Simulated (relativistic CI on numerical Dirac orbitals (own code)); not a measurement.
Calculated at this level of theory: Dirac-Coulomb-Breit CI, separate exchange-only KLI orbitals for each configuration, QED by a radiative potential, unscaled Slater integrals (own radial code, finite nucleus).

The strongest absorption lines from the ground level of an ion, among the configurations computed and to levels below about 5510 eV (vacuum wavelength in nm, gf): 0.30365 (0.14), 0.30537 (0.12), 0.30550 (0.11), 0.32598 (0.15), 0.32610 (0.25), 0.48489 (0.24), 1.6576 (1.5), 6.9847 (0.17).

Problem. Which ion is it?
A. Hs⁷⁹⁺
B. No⁷³⁺
C. No⁷⁵⁺
D. Fl⁸⁵⁺

Solution. B. No⁷³⁺ has 29 electrons and the ground level 3d10 4s 2S_1/2; the strongest line goes to 3d10 4p 2P°_3/2. The pattern of lines fixes the number of electrons, and along that sequence the line energies rise steadily with the charge (about as its square where n changes within one kind of shell, about linearly where n is kept but much faster in heavy ions where fine structure, which grows about as Z⁴, sets the gap, and irregularly where shells cross), which fixes Z. Configurations outside the model, such as inner-shell arrays, can give stronger lines. At this charge energies of transitions that change n are usually good to better than 1 %, and those within a shell (Δn = 0) to a few per cent.

LS names give the leading component of a level, which can be under half, so a name can repeat, a term be missing and a line seem to break the LS rules.

Cost: the calculation behind this needed 0.87 s (wall time) on one thread (processor not recorded).
